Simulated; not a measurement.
Mulliken charges of C2H4AsClO, SMILES `Cl/C=C\O[AsH2]` from PBE/def2-TZVPP (PBE0-D4/def2-TZVP geometry).

```csv
atom,x (Å),y (Å),z (Å),charge (e)
Cl1,-1.287,-0.035,2.503,-0.095
C2,-1.615,0.307,0.855,-0.102
C3,-0.704,0.206,-0.106,0.032
O4,0.566,-0.176,0.117,-0.287
As5,1.672,-0.257,-1.318,0.267
H6,-2.625,0.617,0.635,0.114
H7,-0.992,0.442,-1.129,0.072
H8,2.252,-1.618,-0.946,-0.001
H9,2.821,0.469,-0.627,-0.001
```

Question: By hand: the dipole of these point charges (1 e Å = 4.8032 D).

Answer: Σ q r = (0.173, 0.064, -0.721) e Å, of length 0.744 e Å = 3.57 D.

Question: How does the dipole of the full density compare? (An estimate is asked.)

Answer: Computed: (0.217, 0.026, -0.551) e Å, 2.85 D; the point charges give 1.25 times that, at 8° from its direction.

Point charges leave out the atoms' own dipoles, such as those of lone pairs, and Mulliken's split depends on the basis, so the two needn't agree.

Wall-clock times of runs on this molecule (9 atoms): PBE0-D4/def2-TZVPP single point, 3.5 s; PBE0-D4/def2-TZVP relaxation, 65 s; PBE0-D4/def2-TZVP vibrational analysis, 2.7 min. They ran on 4 threads (processor not recorded). The program was a development build.
